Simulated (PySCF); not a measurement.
Intended: C₂H₆NO (SMILES CC(N)=[OH+]), charge +1, singlet, geometry from GFN2-xTB, PySCF with frozen-core DF-MP2/cc-pVDZ.

Here is a job for PySCF.
```python
from pyscf import gto, scf, mp

mol = gto.M(
    atom='''
O     0.31859723    1.28234604    0.05551789
C     0.04598869    0.03047976   -0.00554695
N     0.97130854   -0.89086621   -0.03924743
C    -1.38335363   -0.33003445   -0.02103909
H     0.72828983   -1.87241852   -0.08436555
H    -1.96037592    0.45421182   -0.50831116
H    -1.56360514   -1.28823039   -0.49966096
H    -1.74648276   -0.38863017    1.00821425
H     1.96303337   -0.67815473   -0.01499862
H     1.25539266    1.54784533    0.08922707
''',
    basis='cc-pvdz',
    charge=1,
    verbose=3,
)

mf = scf.RHF(mol)
mf = mf.density_fit(auxbasis='def2-universal-jkfit')
mf.kernel()

pt = mp.MP2(mf)
pt.kernel(4)
print('E(MP2) = %.10f' % pt.e_tot)
```

What the program printed (banner, timings and long lists left out):

```
converged SCF energy = -208.346344818778
E(DFRMP2) = -208.971102577116  E_corr = -0.624757758338806
E(SCS-DFRMP2) = -208.959420438253  E_corr = -0.613075619475655
E(MP2) = -208.9711025771
```

Task: Find the mistake and give the fix.

Result: The core count was passed to kernel() in place of the constructor, so no orbitals were frozen and all electrons were correlated. The run ends without an error, but with the wrong result: -208.97110 Eh against -208.96089 Eh for the correct input (-6.41 kcal/mol). Signs: MP2 correlation energy -0.6248 Eh in place of -0.6145 Eh. Mend: mp.MP2(mf, frozen=4).
```diff
-pt = mp.MP2(mf)
-pt.kernel(4)
+pt = mp.MP2(mf, frozen=4)
+pt.kernel()
 print('E(MP2) = %.10f' % pt.e_tot)
```
